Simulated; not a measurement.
Q: The plutonium ion Pu13+, 81 electrons, occupied as [Xe] 4f14 5d9 6s2 6p2 (not the ground configuration). All-electron calculation, scalar-relativistic Kohn-Sham, LDA (Slater exchange, Perdew-Wang correlation), spin-polarised, spherical densities, finite nucleus; open shells are filled with parallel spins first (spin-orbit coupling, left out, can overturn this in heavy ions); Fermi nuclear charge, rms radius 5.8948 fm. Program: a radial shooting solver on a logarithmic mesh with Libxc functionals. Some entries of the table are withheld. Estimate them.

orbital,occ.,eigenvalue (eV),<1/r> (bohr^-1),<r^2> (bohr^2)
1s up,1,-122321.3,127.3,0.0002467
1s down,1,-122321.1,127.3,0.0002467
2s up,1,-23256.07,30.04,0.003674
2s down,1,-23255.74,30.04,0.003674
2p up,3,-19238.38,24.82,0.003318
2p down,3,-19238.04,24.82,0.003318
3s up,1,-6088.956,11.06,0.02353
3s down,1,-6088.710,11.06,0.02353
3p up,3,-4978.904,9.595,0.02541
3p down,3,-4978.643,9.595,0.02541
3d up,5,-4042.553,8.882,0.02119
3d down,5,-4042.248,8.882,0.02119
4s up,1,-1742.233,4.840,0.1079
4s down,1,-1741.832,4.840,0.1079
4p up,3,-1379.195,4.237,0.1265
4p down,3,-1378.783,4.237,0.1265
4d up,5,-1023.725,3.830,0.1374
4d down,5,-1023.265,3.831,0.1374
4f up,7,-651.1985,3.494,0.1342
4f down,7,-650.7244,3.495,0.1340
5s up,1,-564.5976,2.229,0.4460
5s down,1,-563.2582,2.231,0.4454
5p up,3,-447.9603,1.936,0.5576
5p down,3,-446.4720,1.938,0.5565
5d up,5,-326.1942,1.657,0.7240
5d down,4,-324.5040,1.660,0.7209
6s up,1,(1),1.108,1.646
6s down,1,(2),1.112,1.641
6p up,2,-203.5548,0.9735,2.079
6p down,0,-200.6968,0.9736,2.083

A: 
(1) 6s up eigenvalue (eV): -242.9020
(2) 6s down eigenvalue (eV): -240.1878

Time and hardware: the run behind this took 0.24 s of wall time on one thread (processor not recorded).
